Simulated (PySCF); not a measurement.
# Does the structure fit the spectrum?

A compound C6H4FNO2 gives the data below (simulated from a calculation) and was assigned the structure `O=[N+]([O-])c1ccc(F)cc1`.

¹³C{¹H} NMR (computed): δ 167.7 (C), 144.5 (C), 142.7 (CH), 135.6 (CH), 129.1 (CH), 124.6 (CH).

¹H NMR (500 MHz, computed): δ 8.65 (m, 1H), 7.83 (m, 1H), 7.43 (m, 1H), 7.41 (m, 1H).

[PySCF 2.14: geometry: PBE0-D3(BJ)/def2-TZVP; B97-2/pcSseg-2 with gauge-including orbitals; no relativistic terms; one averaged value for each set of equivalent atoms; in vacuum; one conformer]

Referencing at the same level of theory: ¹H (31.64 ppm) and ¹³C (185.38 ppm) against TMS.

(1) Compare with the shifts computed for the proposed structure, pairing carbons in order of shift.

(2) Which isomer fits?

Results:

(1) Numbering as in the mapped SMILES `[O:1]=[N+:2]([O-:3])[c:4]1[cH:5][cH:6][c:7]([F:8])[cH:9][cH:10]1`. Each H is labelled by its parent atom.

```csv
atom,computed for proposal,given list,difference
C7,177.3,167.7,+9.6
C4,150.5,144.5,+6.0
C5,134.7,142.7,-8.0
C10,134.7,135.6,-0.9
C6,121.5,129.1,-7.6
C9,121.5,124.6,-3.1
```

The rms difference is 6.6 ppm and the largest +9.6 ppm at C7 (aromatic carbon bearing fluorine). The proposal also would give 4 carbon signals, not 6. The proposal doesn't fit.

(2) `O=[N+]([O-])c1ccccc1F`.

- Carbon types of the structure: 2 × C, 4 × CH, which accounts for all hydrogens.
- δC 167.7: aromatic carbon bearing fluorine; σ withdrawal by the attached heteroatom moves it downfield of the ring CH carbons.
- δC 144.5: aromatic carbon bearing nitrogen; an ipso carbon deshielded by its heteroatom.
- δC 142.7, 135.6, 129.1, 124.6: aromatic CH.
- δH 8.65, 7.83, 7.43, 7.41: hydrogen on an aromatic CH; it sits in the deshielding region of the aromatic ring current.

Other isomers checked: O=[N+]([O-])c1cccc(F)c1 (rms 7.2 ppm).

The data come from this structure; uniqueness wasn't tested.

Splittings by ¹⁹F in the carbon and heteronuclear signals aren't shown, as no couplings were computed. Shifts are as computed. Against solution values, carbons near 30 ppm lie about +3 ppm off and those near 130 ppm about +7 ppm. Of 1309 compounds with measured shifts, 239 miss one by over three times the rms of a fit or turn the order of signals round; such compounds aren't used in these exercises. No couplings were computed; multiplicities are counted from neighbouring protons, with m where these are inequivalent, close in shift, in a saturated or five-membered ring or joined by F or P, and br s for small geminal =CH2 splittings.

Time and hardware: 3 timed runs behind this (B97-2/pcSseg-2 NMR shielding; inputs of 14 atoms) needed 32 s to 2.1 min of wall time each, on 2 threads of various AMD EPYC and Intel Xeon processors. The hosts were shared, so the times are rough.
